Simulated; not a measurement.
Series InX3: binding per atom (eV) at several levels, gas phase, relaxed structures. Core potentials for I, In in the def2 sets, no spin–orbit coupling. Binding counts from free atoms in the multiplicity of their measured ground term, without zero-point energy. A dash marks a value that wasn't run or was left out as unsound. The structures are stationary points that may keep the symmetry of their start. Correlated methods freeze inner cores and use unrestricted references for open shells.

```tsv
species	state	geometry	PBE-D4/def2-SVP	PBE-D4/def2-TZVP	r2SCAN-D4/def2-TZVP	HSE06-D4/def2-TZVP	MP2/def2-TZVP
InBr3	singlet	PBE0-D4/def2-SVP	2.31	2.32	2.35	–	2.34
InF3	singlet	PBE0-D4/def2-TZVP	3.21	3.27	3.17	3.06	3.27
InCl3	singlet	PBE0-D4/def2-SVP	2.59	2.60	2.61	2.57	2.60
InI3	singlet	PBE0-D4/def2-SVP	1.97	1.99	1.98	1.98	2.03
InH3	singlet	PBE0-D4/def2-TZVP	1.79	1.81	1.88	1.83	1.69
In(OH)3 (InO3H3)	singlet	r2SCAN-D4/def2-SVP	3.40	3.46	3.37	–	3.37
In(NH2)3 (InN3H6)	singlet	PBE-D4/def2-SVP	3.19	3.23	3.12	3.13	3.02
InMe3 (C3H9In)	singlet	r2SCAN-D4/def2-SVP	3.61	3.61	3.58	3.58	–
```

Question: Estimate the column for PBE0-D4/def2-TZVP.

Answer: InBr3 2.31; InF3 3.06; InCl3 2.57; InI3 1.97; InH3 1.83; In(OH)3 (InO3H3) 3.29; In(NH2)3 (InN3H6) 3.12; InMe3 (C3H9In) 3.58.

Time and hardware: 89 timed runs behind this (inputs of 4 to 13 atoms) needed 0.2 to 27 s of wall time each (median 3.7 s), on 2 to 4 threads of various AMD EPYC and Arm Neoverse processors. The hosts were shared with other jobs. The program was a development build.
